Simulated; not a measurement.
Reactions of `OC=C(O)[SiH2]Cl`.

Calculated with an electronic-structure code (gas phase, PBE0-D4/def2-TZVP geometries, no zero-point term in ΔE). CCSD(T)/CBS is the MP2 limit (def2-TZVPP, def2-QZVPP) plus CCSD(T) − MP2 in def2-TZVPP, frozen cores. This one scheme is used for every species, atoms too. Double bonds are as drawn, so ΔE can hold a change between cis and trans. Open shells (•) are unrestricted, without spin–orbit coupling. Spin–orbit coupling would lower the free atoms: a little for C, Cl, O, Si. One conformer a species, not always the lowest.

(1) Order these by ΔE at CCSD(T)/CBS, lowest first. (An estimate is asked.)
A. `O/C=C(\O)[SiH2]Cl` + H–F → `O/C=C(\O)F` + `[SiH3]Cl`
B. `O/C=C(\O)[SiH2]Cl` → 2 C• + Cl• + 5 H• + 2 O• + Si•
C. `O/C=C(\O)[SiH2]Cl` + NH₃ → `N/C(O)=C\O` + `[SiH3]Cl`
D. `O/C=C(\O)[SiH2]Cl` → `O=CC[SiH](O)Cl`
E. `O/C=C(\O)[SiH2]Cl` → `O[SiH2]/C(O)=C\Cl`
F. `O/C=C(\O)[SiH2]Cl` → `CO[Si]1(Cl)CO1`
G. `O/C=C(\O)[SiH2]Cl` → `O=COC[SiH2]Cl`
H. `O/C=C(\O)[SiH2]Cl` + H₂ → `O/C=C/[SiH2]Cl` + H₂O

Largest T1 diagnostic: 0.014, for `O=COC[SiH2]Cl`.

Answers

(1) D (-49.4 kcal/mol), F (-31.0 kcal/mol), H (-22.5 kcal/mol), G (-9.1 kcal/mol), E (+2.5 kcal/mol), C (+16.2 kcal/mol), A (+23.3 kcal/mol), B (+998.6 kcal/mol).

Wall-clock times of runs on species here (2 to 11 atoms): CCSD(T)/def2-QZVPP single point (5 runs), 0.15 to 24 s each on 2 threads; CCSD(T)/def2-TZVPP single point (13 runs), 0.1 s to 6.2 min each on 2 to 4 threads. They ran on various AMD EPYC and Arm Neoverse processors (where recorded). Some hosts were shared, so the times are rough. The program was a development build.
